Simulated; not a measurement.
Consider the cleavage of the B–Si bond: `B[Si](O)(O)F` + `[SiH3]C[AsH2]` → `B[AsH]C[SiH3]` + `O[SiH](O)F`.

Program: an electronic-structure code. Geometries: PBE0-D4/def2-TZVP. ΔE: electronic, gas phase. CBS: MP2 limit from def2 TZ/QZ plus the TZ coupled-cluster correction, frozen cores. This one scheme is used for every species. Functionals use def2-TZVPP. For As outer-core shells are correlated without core-valence functions, which leaves a few kJ/mol of doubt a bond. Scalar relativity is left out up to krypton. One conformer a species, not always the lowest.

(1) Is it downhill or uphill in electronic energy at CCSD(T)/CBS, and by how much? (An estimate is asked.)

(2) What do these levels give: PBE0-D4, ωB97M-V, B2PLYP, MP2/def2-TZVPP, MP2/def2-QZVPP, MP2/CBS(def2)? (Estimate.)

Largest T1 diagnostic among the species: 0.014.

Answers

(1) The program gave: Downhill: ΔE = -57.7 kJ/mol.

(2) The program gave: PBE0-D4 -53.6, ωB97M-V -52.5, B2PLYP -54.4, MP2/def2-TZVPP -64.5, MP2/def2-QZVPP -65.4, MP2/CBS(def2) -66.0 kJ/mol.

In def2-TZVPP, CCSD(T) changes the Hartree–Fock value by −11.1 kJ/mol (the triples alone add −2.9 kJ/mol) and MP2 changes it by −19.5 kJ/mol.

Wall times of runs on species here: CCSD(T)/def2-TZVPP single point (4 runs), 2.9 s to 2.8 min each. They ran on 2 to 4 threads of Arm Neoverse V1 or Arm Neoverse V2 (where recorded), plus one NVIDIA H100 GPU for one of the runs. Some shared hosts and GPUs; development build.
